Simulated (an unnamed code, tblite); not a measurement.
Cost and result up the ladder for Cd6Se4Br4, a halide-capped nanocrystal cut from zinc blende CdSe (4 Br on the cations) (14 atoms). Charge 0, multiplicity 1. Geometry: PBE-D4/def2-SVP.

Cartesian coordinates in Å:
```
Cd -2.277 -1.373 -0.212
Cd 1.250 -2.316 -1.165
Cd -0.335 0.924 -2.197
Cd -2.168 1.708 1.732
Cd 2.031 1.055 0.891
Cd -0.228 -1.362 2.151
Se -1.076 -1.668 -2.357
Se -2.735 -1.028 2.252
Se 2.078 -1.633 1.292
Se -0.224 2.192 0.112
Br 2.846 -3.634 -2.535
Br 0.506 1.954 -4.284
Br -3.846 2.949 3.055
Br 4.177 2.233 1.263
```

The unnamed code on 2 threads of AMD EPYC 7R13 on a shared host and a share (18 GiB) of an NVIDIA H100 80GB HBM3; xTB runs through tblite. Times are rough, summed over both states, and most runs start from the orbitals of an earlier one. PBE0-D4/def2-TZVP serves as the yardstick here, not as an exact answer. The other state is a triplet.

In the def2 sets Cd takes a core potential; there is no spin–orbit coupling. The xTB rows come from tblite. Single mean-field runs in def2-TZVP are fitted with def2-universal-jkfit. HOMO above LUMO, or a gap near zero within one spin, warns that the state may not be the lowest or that an electron is smeared out.

xTB has no spin-polarisation term.

```
                         level  functions  wall time
                      GFN1-xTB         96          -
                      GFN2-xTB         96          -
PBE-D4/def2-TZVP (with forces)        624       47 s
             PBE0-D4/def2-TZVP        624       73 s
```

**Question.** Estimate what each level gives for the vertical triplet (eV).

**Answer.** 
```tsv
level	vertical triplet (eV)	difference from PBE0-D4/def2-TZVP (eV)	remarks
GFN1-xTB	2.89	-0.28	–
GFN2-xTB	2.87	-0.30	–
PBE-D4/def2-TZVP (with forces)	2.45	-0.72	gap within one spin near zero (triplet)
PBE0-D4/def2-TZVP	3.17	0.00	–
```

Wall time of the runs with 14 atoms in the input: PBE-D4/def2-TZVP single point in the unnamed code (2 runs), 11 to 36 s each on one NVIDIA H100 GPU, with 2 threads; PBE0-D4/def2-TZVP single point in the unnamed code (2 runs), 19 to 55 s each on one NVIDIA H100 GPU, with 2 threads. They ran on 2 threads of AMD EPYC 7R13, plus one NVIDIA H100 GPU. Each time covers all that its run computed. The machines and some GPUs were shared, so the times are rough. The unnamed code was a development build.
